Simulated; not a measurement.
Reaction (formal exchange of groups at a Ga–C bond): `N[CH2][GaH][OH]` + `C[NH][InH2]` → `[OH][GaH][NH][InH2]` + `CCN`

Isolated molecules relaxed with PBE0-D4/def2-TZVP; ΔE leaves out vibrations. CCSD(T)/CBS adds triple-zeta CCSD(T) − MP2 to the extrapolated MP2 energy (def2 sets, frozen cores). Functionals use def2-TZVPP. def2 core potentials past Kr. For Ga, In outer-core shells are correlated without core-valence functions, which leaves a few kJ/mol of doubt a bond. Scalar relativity is left out up to krypton. One conformer a species, not always the lowest.

CCSD(T)/CBS gives -33.3 kcal/mol.

(1) Another level gave -31.4 kcal/mol. Which?
A. PBE0/def2-TZVPP
B. r2SCAN-D4/def2-TZVPP
C. HF/def2-TZVPP
D. CCSD/def2-TZVPP

Largest T1 diagnostic among the species: 0.016.

## Answers

(1) B. r2SCAN-D4 -31.4, HF/def2-TZVPP -35.1, CCSD/def2-TZVPP -33.7, PBE0 -30.3 kcal/mol.

From PBE to PBE0 (25 % exact exchange), in def2-TZVPP and without D4, ΔE moves by −2.3 kcal/mol.

CCSD(T)/CBS has its own doubt, a few kJ/mol and more with outer-core shells, so smaller differences from it don't rank the levels.

Wall-clock times of runs on species here (9 to 10 atoms): PBE0-D4/def2-TZVPP single point (4 runs), 1.2 to 3.9 s each; CCSD(T)/def2-TZVPP single point (4 runs), 19 s to 4.9 min each. They ran on 2 to 4 threads of Arm Neoverse V1 or Arm Neoverse V2 (where recorded). Some hosts were shared, so the times are rough. The program was a development build.
